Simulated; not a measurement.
`SC#Cc1ccc(C#Cc2ccc(C#Cc3ccc(C#Cc4ccc(C#Cc5ccc(C#Cc6ccc(S)cc6)cc5)cc4)cc3)cc2)cc1`, 76 atoms. Hardware: 4 threads of AMD EPYC 7R13 on a shared host and a share (37 GiB) of an NVIDIA H100 80GB HBM3.

Single mean-field runs in def2-SVP are fitted with def2-universal-jkfit.

Task: How many basis functions does each of these runs have, and roughly what does it cost? PBE-D4/def2-SVP, charge 1 doublet at the geometry of the charge 0 singlet, energy, from earlier orbitals; PBE0-D4/def2-SVP, charge 0 singlet, energy, from earlier orbitals; PBE-D4/def2-SVP, charge 0 singlet, energy and forces, from earlier orbitals; PBE0-D4/def2-SVP, charge -1 doublet at the geometry of the charge 0 singlet, energy; PBE0-D4/def2-SVP, charge 0 triplet at the geometry of the charge 0 singlet, energy; PBE-D4/def2-SVP, charge 0 triplet at the geometry of the charge 0 singlet, energy, from earlier orbitals; PBE-D4/def2-SVP, charge 0 singlet, relaxation, 49 steps; PBE-D4/def2-SVP, charge -1 doublet at the geometry of the charge 0 singlet, energy, from earlier orbitals; PBE0-D4/def2-SVP, charge 1 doublet at the geometry of the charge 0 singlet, energy; r2SCAN-D4/def2-SVP, charge 0 singlet, energy, from earlier orbitals.

Result: Other jobs shared the machine, so times can vary by a factor of up to 3.

| run | functions | fitting or Cholesky vectors | wall time | peak host memory (GiB) |
| --- | --- | --- | --- | --- |
| PBE0-D4/def2-SVP, charge 0 singlet, energy, from earlier orbitals | 838 | 4324 | 5.5 s | 1.2 |
| r2SCAN-D4/def2-SVP, charge 0 singlet, energy, from earlier orbitals | 838 | 4324 | 6.5 s | 1.3 |
| PBE-D4/def2-SVP, charge 1 doublet at the geometry of the charge 0 singlet, energy, from earlier orbitals | 838 | 4324 | 8.1 s | 1.4 |
| PBE-D4/def2-SVP, charge 0 singlet, energy and forces, from earlier orbitals | 838 | 4324 | 9 s | 1.3 |
| PBE-D4/def2-SVP, charge 0 triplet at the geometry of the charge 0 singlet, energy, from earlier orbitals | 838 | 4324 | 9 s | 1.6 |
| PBE-D4/def2-SVP, charge -1 doublet at the geometry of the charge 0 singlet, energy, from earlier orbitals | 838 | 4324 | 9.5 s | 1.4 |
| PBE0-D4/def2-SVP, charge 1 doublet at the geometry of the charge 0 singlet, energy | 838 | 4324 | 13 s | 1.5 |
| PBE0-D4/def2-SVP, charge -1 doublet at the geometry of the charge 0 singlet, energy | 838 | 4324 | 14 s | 1.5 |
| PBE0-D4/def2-SVP, charge 0 triplet at the geometry of the charge 0 singlet, energy | 838 | 4324 | 18 s | 1.7 |
| PBE-D4/def2-SVP, charge 0 singlet, relaxation, 49 steps | 838 | 4324 | 4.1 min | 1.3 |
